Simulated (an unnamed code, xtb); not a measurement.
# Isomers of CH2BrLiSi in order of energy

3 gas-phase structures of CH2BrLiSi, found in a search over its isomers (lower ones may exist). Each was relaxed with GFN2-xTB:

A. a singlet given by its coordinates
B. a singlet given by its coordinates
C. `[Li]/[CH]=[SiH]/Br`, a singlet

B (Å):

```json
{"atom": "C", "x (Å)": "-2.3782", "y (Å)": "1.5785", "z (Å)": "2.6119"}
{"atom": "Br", "x (Å)": "-0.0346", "y (Å)": "4.6033", "z (Å)": "0.5754"}
{"atom": "Li", "x (Å)": "-1.7055", "y (Å)": "3.3804", "z (Å)": "1.4797"}
{"atom": "Si", "x (Å)": "-0.6425", "y (Å)": "1.2488", "z (Å)": "2.6278"}
{"atom": "H", "x (Å)": "-2.8863", "y (Å)": "1.9210", "z (Å)": "3.5034"}
{"atom": "H", "x (Å)": "-3.0349", "y (Å)": "1.0449", "z (Å)": "1.9365"}
```

Close contacts (Å): C1–Li3 2.23, C1–Si4 1.77, Br2–Li3 2.26, Li3–Si4 2.64, C1–H5 1.08, C1–H6 1.08.

A (Å):

```xyz
6

C    -1.4006   -0.2766    0.8620
Br    1.1856   -2.1072   -3.2212
Li    0.0792   -0.1194   -3.1766
Si   -0.9358    0.0309   -0.8022
H    -2.0658    0.3666    1.4186
H    -1.0506   -1.1316    1.4228
```

Close contacts (Å): C1–Si4 1.76, Br2–Li3 2.28, Li3–Si4 2.59, C1–H5 1.08, C1–H6 1.08.

Question: Estimate their order in r2SCAN-D4/def2-SVP//GFN2-xTB energy at these geometries, lowest first.

Answer: Calculated order at r2SCAN-D4/def2-SVP//GFN2-xTB: B (0.000), A (0.126), C (0.488) eV.

Energies above the lowest of each column, in eV:

```
structure  GFN2-xTB  HF/STO-3G  r2SCAN-D4/def2-SVP//GFN2-xTB
        B     0.067      0.000                         0.000
        A     0.000      1.154                         0.126
        C     1.601      3.192                         0.488
```

r2SCAN-D4/def2-SVP//GFN2-xTB puts B lowest; GFN2-xTB picks A. Some further structures that were screened fall inside this span and aren't listed. No reliable frequencies are at hand for these structures.

Programs: unnamed code, xtb 6.7.1.

Wall-clock times with 6 atoms in the input: unnamed code (13 runs), 1.1 s to 3.1 min each. They ran on one thread of Intel Xeon at 2.5 GHz (Skylake/Cascade Lake). Each time covers all that its run computed. The hosts were shared, so the times are rough. The unnamed code was a development build.
